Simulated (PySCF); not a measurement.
Job file and geometry (Å, from GFN2-xTB) of an NMR shielding run on `O[Si]1(CCl)[SiH2][SiH2][SiH2][SiH2]1`, CH$_{11}$ClOSi$_{5}$, GIAO PBE0/pcSseg-1 NMR shielding, non-relativistic, gas phase (PySCF); density fitting, a coarse starting grid and PySCF grid level 2 are the driver's defaults:

```
$ OMP_NUM_THREADS=1 python probes_run.py task.json out

{"job": {"kind": "nmr", "xc": "PBE0", "basis": "pcSseg-1"}, "charge": 0, "multiplicity": 1}
O     -1.503888    -0.781588     1.906050
Si    -1.071758    -0.222708     0.431882
C     -2.696213     0.061223    -0.564497
Cl    -3.585982    -1.487487    -0.709159
Si     0.035629     1.775719     0.911638
Si     2.251795     1.415594     0.264498
Si     2.417545    -0.678724    -0.770152
Si     0.327089    -1.722855    -0.702264
H     -2.145296    -1.481675     2.012519
H     -3.376730     0.759999    -0.082374
H     -2.511820     0.407463    -1.577907
H     -0.072735     2.190295     2.313644
H     -0.544804     2.910056     0.173989
H      3.170514     1.513937     1.406317
H      2.719998     2.487677    -0.624051
H      2.890462    -0.550748    -2.155129
H      3.455451    -1.512154    -0.149183
H     -0.162741    -2.039302    -2.050485
H      0.393679    -3.035469    -0.042798
```

**Question.** Write the output of this run.

**Answer.** 
```
coarse grid: 18736 points
cycle   1  E = -2026.5395876059  dE =  4.658e-01  |g| = 7.272e-01  |ddm| = 4.052e+00
cycle   2  E = -2026.3708460735  dE =  1.687e-01  |g| = 1.182e+00  |ddm| = 2.304e+00
cycle   3  E = -2026.6364488851  dE = -2.656e-01  |g| = 9.023e-02  |ddm| = 1.746e+00
cycle   4  E = -2026.6381076182  dE = -1.659e-03  |g| = 3.379e-02  |ddm| = 1.539e-01
cycle   5  E = -2026.6383821994  dE = -2.746e-04  |g| = 1.041e-02  |ddm| = 5.183e-02
cycle   6  E = -2026.6384102009  dE = -2.800e-05  |g| = 3.125e-03  |ddm| = 1.436e-02
cycle   7  E = -2026.6384123683  dE = -2.167e-06  |g| = 6.933e-04  |ddm| = 3.999e-03
final grid: 152888 points
cycle   8  E = -2026.6897042994  dE = -2.537e-05  |g| = 6.916e-03  |ddm| = 2.054e-02
cycle   9  E = -2026.6896950641  dE =  9.235e-06  |g| = 9.436e-03  |ddm| = 1.444e-02
cycle  10  E = -2026.6897122546  dE = -1.719e-05  |g| = 1.154e-03  |ddm| = 9.734e-03
cycle  11  E = -2026.6897124802  dE = -2.256e-07  |g| = 1.630e-04  |ddm| = 1.437e-03
cycle  12  E = -2026.6897124869  dE = -6.724e-09  |g| = 4.010e-05  |ddm| = 2.461e-04
cycle  13  E = -2026.6897124872  dE = -3.010e-10  |g| = 1.691e-05  |ddm| = 5.169e-05
converged SCF energy = -2026.6897124872

GIAO shielding tensors (ppm)
atom      isotropic    diamagn.    paramagn.     s11        s22        s33       span
  0 O      320.562     385.804     -65.242    264.032    331.263    366.391    102.359
  1 Si     321.430     877.745    -556.315    272.897    334.974    356.418     83.521
  2 C      145.024     253.090    -108.066    122.872    140.148    172.053     49.182
  3 Cl     920.119    1145.374    -225.254    769.251    892.145   1098.962    329.711
  4 Si     476.207     881.092    -404.885    444.408    484.245    499.967     55.559
  5 Si     473.136     880.138    -407.003    448.657    468.538    502.212     53.555
  6 Si     473.645     880.228    -406.583    451.741    466.908    502.286     50.545
  7 Si     476.879     880.993    -404.114    449.416    485.157    496.063     46.647
  8 H       30.115      30.489      -0.374     20.360     26.770     43.214     22.854
  9 H       28.223      29.473      -1.249     21.391     28.320     34.959     13.568
 10 H       28.881      31.129      -2.248     23.725     28.581     34.336     10.612
 11 H       28.164      29.495      -1.330     23.997     25.740     34.756     10.758
 12 H       28.566      29.973      -1.407     24.544     26.678     34.476      9.931
 13 H       28.054      29.070      -1.016     23.827     25.459     34.875     11.048
 14 H       28.185      29.083      -0.898     23.976     25.549     35.031     11.055
 15 H       28.222      29.189      -0.966     24.020     25.635     35.011     10.992
 16 H       28.053      29.094      -1.041     23.795     25.473     34.891     11.095
 17 H       28.384      29.686      -1.301     23.757     27.307     34.089     10.333
 18 H       28.250      29.594      -1.343     24.082     26.318     34.351     10.269
```

**Question.** Turn these shieldings into chemical shifts. References, each an isolated molecule treated in the same way: $^{17}$O (σref 336.08) vs H2O; $^{29}$Si (σref 349.16) and $^{13}$C (σref 186.93) and $^{1}$H (σref 31.72) against TMS; $^{35}$Cl (σref 949.78) against HCl.

**Answer.** Averaging equivalent atoms: O 0: 15.5; Si 1: 27.7; Si 5/6: -124.2; Si 4/7: -127.4; C 2: 41.9; Cl 3: 30; H 13/16: 3.66; H 14/15: 3.51; H 11/18: 3.51; H 12/17: 3.24; H 9/10: 3.16; H 8: 1.60 ppm. Experimental scales use liquid or dissolved standards, which lie at an offset from isolated H2O (liquid H2O: subtract about 36 ppm).

Size and cost of the density-fitted run: 233 basis functions, 59 s wall time on 1 thread of an Arm Neoverse V1, shared host; peak memory 1.1 GiB.
